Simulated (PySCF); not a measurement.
Compound: In(H2S)Me3, C3H11InS.
SMILES: `[CH3][In]([CH3])([CH3])<-[SH2]`

The calculation used TDDFT PBE0/def2-SVPD, vertical, gas phase, core orbitals frozen in the response, def2 core potentials past Kr (PySCF 2.14.0, density-fitted response routines). Geometry: PBE0-D3(BJ)/def2-SVP; no solvent, vibrations or thermal averaging. Spin–orbit coupling is left out.

Computed states:

```json
{"state": "S1", "E (eV)": "5.30", "f": "0.025"}
{"state": "S2", "E (eV)": "5.38", "f": "0.025"}
{"state": "S3", "E (eV)": "5.56", "f": "0.012"}
{"state": "S4", "E (eV)": "5.58", "f": "0.0047"}
{"state": "S5", "E (eV)": "5.59", "f": "0.014"}
{"state": "S6", "E (eV)": "5.64", "f": "0.0075"}
{"state": "S7", "E (eV)": "6.39", "f": "0.0007"}
{"state": "S8", "E (eV)": "6.55", "f": "0.082"}
{"state": "S9", "E (eV)": "6.62", "f": "0.124"}
{"state": "S10", "E (eV)": "6.63", "f": "0.102"}
```

Broadening: Gaussians 0.4 eV wide at half height, area fixed by f = 4.319×10⁻⁹ ∫ε dν̃. The width is an assumption, not a result. The curve ends short of the highest state used, and states not computed would add to its high-energy end.

**Question.** What does the envelope look like, and where are its maxima?

**Answer.** 
| λ (nm) | ε (L mol⁻¹ cm⁻¹) |
| --- | --- |
| 205.6 | 192 |
| 208.2 | 299 |
| 210.7 | 626 |
| 213.2 | 1176 |
| 215.7 | 1911 |
| 218.3 | 2765 |
| 220.8 | 3532 |
| 223.3 | 4133 |
| 225.8 | 4502 |
| 228.4 | 4601 |
| 230.9 | 4411 |
| 233.4 | 3962 |
| 235.9 | 3317 |
| 238.5 | 2549 |
| 241.0 | 1831 |
| 243.5 | 1219 |
| 246.0 | 754 |
| 248.5 | 433 |
| 251.1 | 227 |
| 253.6 | 114 |
| 256.1 | 54 |
| 258.6 | 24 |
| 261.2 | 10 |
| 263.7 | 4 |

Maxima: 228 nm (5.44 eV), ε about 4600, made up of S1 (26%), S2 (35%), S3 (14%) and S5 (14%) (ε in L mol⁻¹ cm⁻¹; maxima over ε = 5, shares over 10%). At its high-energy end, 6.03 eV, the curve is still rising (ε about 190, from S5, S6, S8 and S9).

**Question.** Coming from long wavelengths, where does ε first pass 100 L mol⁻¹ cm⁻¹?

**Answer.** At about 254 nm (4.88 eV), 0.42 eV below S1.

**Question.** Does any computed singlet lie in the visible range?

**Answer.** No computed singlet lies in the visible range (380 to 750 nm); the lowest, at 234 nm, stands 2.04 eV above its violet end (3.26 eV).

**Question.** What would ε be at 5.44 eV, the highest of these maxima, with half the width (0.2 eV)?

**Answer.** About 4870 L mol⁻¹ cm⁻¹ against 4610, a factor of about 1.1; a lone state at its own centre would give exactly 2.

All these states lie below the vertical ionisation energy of 8.53 eV (ΔSCF).

Timing: the TDDFT PBE0/def2-SVPD run behind this (16 atoms in its input) took 5.9 min (wall time) on one thread of Intel Xeon at 2.5 GHz, with a peak memory of 1 GiB. The host was shared with other jobs, which can slow a run.
